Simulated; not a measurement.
Trend from O to Po: ionisation energy by Delta-SCF between NIST ground configurations, and size. Calculated with a radial shooting solver on a logarithmic mesh with Libxc functionals: Dirac Kohn-Sham, PBE, spin-unpolarised, spherical densities, finite nucleus; open shells are shared between the two j in proportion to 2j + 1; Fermi nuclear charge, rms radius of each element as measured or else 0.836 A^(1/3) + 0.57 fm.

| species | configuration | configuration of the ion | IE (eV) | NIST (eV) | kind | -e(HOMO) (eV) | outermost | <r> outermost (bohr) |
|---|---|---|---|---|---|---|---|---|
| O | [He] 2s2 2p4 | [He] 2s2 2p3 | 16.431 | 13.618 | exp. | 9.018 (2p3/2) | 2p3/2 | 1.27 |
| S | [Ne] 3s2 3p4 | [Ne] 3s2 3p3 | 11.769 | 10.360 | exp. | 6.980 (3p3/2) | 3p3/2 | 2.07 |
| Se | [Ar] 3d10 4s2 4p4 | [Ar] 3d10 4s2 4p3 | 10.849 | 9.752 | exp. | 6.389 (4p3/2) | 4p3/2 | 2.32 |
| Te | [Kr] 4d10 5s2 5p4 | [Kr] 4d10 5s2 5p3 | 9.750 | 9.010 | exp. | 5.708 (5p3/2) | 5p3/2 | 2.72 |
| Po | [Hg] 6p4 | [Hg] 6p3 | 9.389 | 8.418 | exp. | 4.988 (6p3/2) | 6p3/2 | 2.95 |

Reference values: NIST Atomic Spectra Database (exp. = measured, semi-emp. = semi-empirical, theory = theoretical value adopted there). Spin polarisation and multiplet splitting are left out, so open shells lie too high by an amount that depends on their filling. Sharing an open shell by 2j + 1 raises it above the true ground level by a part of the spin-orbit splitting, which enters the differences from NIST.

Beside tabulated values, note that spin-unpolarised runs miss the spin-polarisation part of the exchange energy of open shells.

Cost: 10 timed runs behind this took 0.05 to 0.19 s of wall time each (median 0.11 s), on one thread (processor not recorded).
